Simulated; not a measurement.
Two isomers of C3H11BSi: A = `CB[SiH2]CC`, B = `BC[SiH2]CC`.

Isolated molecules relaxed with PBE0-D4/def2-TZVP; ΔE leaves out vibrations. CBS: MP2 limit from def2 TZ/QZ plus the TZ coupled-cluster correction, frozen cores. Functionals use def2-TZVPP. B3LYP here is the variant with VWN-RPA as its local correlation; programs differ in this. One conformer a species, not always the lowest.

Question: Which is lower in electronic energy at CCSD(T)/CBS, and by how much? (An estimate is asked.)

Answer: the program gave: B, by 38.2 kJ/mol.

Question: Give E(B) − E(A) in kJ/mol with MP2/def2-TZVPP, PBE0-D4, ωB97M-V, B3LYP, HF/def2-TZVPP, B3LYP-D4, r2SCAN-D4. (An estimate is asked.)

Answer: Computed: MP2/def2-TZVPP -45.8, PBE0-D4 -32.3, ωB97M-V -41.1, B3LYP -32.0, HF/def2-TZVPP -36.6, B3LYP-D4 -35.3, r2SCAN-D4 -35.4. None reverses the order clearly.

Largest T1 diagnostic: 0.011.

The D4 term adds −3.3 kJ/mol with B3LYP and −1.6 kJ/mol with PBE0; it sums over pairs of atoms, weighted by their polarisabilities, and B3LYP, whose exchange is more repulsive, gets the larger term. From PBE to PBE0 (25 % exact exchange), in def2-TZVPP and without D4, E(B) − E(A) moves by −3.4 kJ/mol.

Wall times of runs on species here (16 atoms): PBE0-D4/def2-TZVPP single point (2 runs), 3.2 to 4.9 s each; CCSD(T)/def2-TZVPP single point (2 runs), 8.6 to 21 min each. They ran on 4 threads of Arm Neoverse V1 or Intel Xeon Platinum 8375C. The hosts were shared, and the program was a development build.
